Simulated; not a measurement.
All-electron atom: Ts in [Rn] 5f14 6d10 7s2 7p5 (a chosen configuration; the ground configuration is not known). Method: scalar-relativistic Kohn-Sham, exchange-only B88, spin-polarised, spherical densities, point nucleus; open shells are filled with parallel spins first (spin-orbit coupling, left out, can overturn this in heavy ions); computed with a radial shooting solver on a logarithmic mesh with Libxc functionals.

Radial electron density D(r) = 4 pi r^2 rho(r):

| r (bohr) | D(r) (e/bohr) | spin D(r) |
|---|---|---|
| 0.0004298 | 46.65 | -0.0000552 |
| 0.0005919 | 62.42 | -0.0000717 |
| 0.0008151 | 82.23 | -0.0000899 |
| 0.001114 | 105.4 | -0.000106 |
| 0.001533 | 132.1 | -0.000112 |
| 0.002112 | 159.1 | -0.0000876 |
| 0.002908 | 181.5 | 0.00000642 |
| 0.003973 | 192.9 | 0.000239 |
| 0.005471 | 188.7 | 0.000757 |
| 0.007535 | 170.8 | 0.00176 |
| 0.01038 | 155.1 | 0.00343 |
| 0.01429 | 166.8 | 0.00557 |
| 0.01952 | 210.9 | 0.00683 |
| 0.02688 | 248.8 | 0.00487 |
| 0.03702 | 228.6 | -0.000290 |
| 0.05099 | 196.1 | -0.000356 |
| 0.06965 | 230.8 | 0.00871 |
| 0.09592 | 240.4 | 0.00658 |
| 0.1321 | 177.4 | 0.000304 |
| 0.1819 | 193.0 | 0.0180 |
| 0.2505 | 158.5 | 0.000444 |
| 0.3422 | 85.92 | 0.0264 |
| 0.4713 | 86.15 | 0.0110 |
| 0.6491 | 57.09 | 0.0297 |
| 0.8939 | 31.86 | 0.0808 |
| 1.221 | 18.99 | -0.0337 |
| 1.682 | 9.080 | 0.220 |
| 2.316 | 4.198 | 0.488 |
| 3.189 | 1.816 | 0.334 |
| 4.392 | 0.5354 | 0.0966 |
| 6 | 0.08737 | 0.0115 |
| 8.263 | 0.005877 | 0.000277 |

D(r) has 5 maxima, at r = 0.00430, 0.0284, 0.0851, 0.199, 0.453 bohr, and minima at 0.0111, 0.0510, 0.144, 0.374 bohr, inside which lie 1.76, 10.35, 30.26, 62.95 electrons.

The calculation behind this needed 0.55 s on one thread of Arm Neoverse N1. The host was shared with other jobs.
